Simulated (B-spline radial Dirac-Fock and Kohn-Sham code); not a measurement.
# Atomic hassium: differential elastic cross section for electrons at 5 keV

The computed values come from a radial B-spline solver: relativistic (Dirac) partial waves in the static field of the Dirac-Fock atom with Furness-McCarthy exchange, without polarisation or absorption potentials.

| θ (°) | dσ/dΩ (Å²/sr) | Sherman function |
| --- | --- | --- |
| 0 | 86.2 | 0.000 |
| 1 | 76.6 | 0.000 |
| 2 | 55.3 | 0.000 |
| 3 | 35.2 | 0.000 |
| 5 | 13.0 | 0.000 |
| 7 | 5.39 | 0.001 |
| 10 | 1.92 | 0.003 |
| 15 | 0.597 | 0.008 |
| 20 | 0.276 | 0.001 |
| 25 | 0.153 | -0.020 |
| 30 | 0.0943 | -0.043 |
| 40 | 0.0453 | -0.011 |
| 50 | 0.0260 | 0.119 |
| 60 | 0.0148 | 0.160 |
| 70 | 0.00891 | -0.078 |
| 80 | 0.00782 | -0.337 |
| 90 | 0.00943 | -0.210 |
| 100 | 0.0105 | 0.029 |
| 110 | 0.00863 | 0.260 |
| 120 | 0.00445 | 0.535 |
| 130 | 0.00160 | 0.374 |
| 140 | 0.00457 | -0.448 |
| 150 | 0.0153 | -0.266 |
| 160 | 0.0310 | -0.142 |
| 170 | 0.0451 | -0.062 |
| 180 | 0.0508 | 0.000 |

Question: What integrated cross sections go with this distribution?

Answer: The total elastic cross section is 1.59 Å², the first transport cross section 0.162 Å² and the second, weighted with (3/2) sin²θ, 0.193 Å². The mean deflection is ⟨1 − cos θ⟩ = 0.102, and 4.0 % of the collisions scatter beyond 90°.

On this grid of angles the cross section has minima near 80°, 130°.
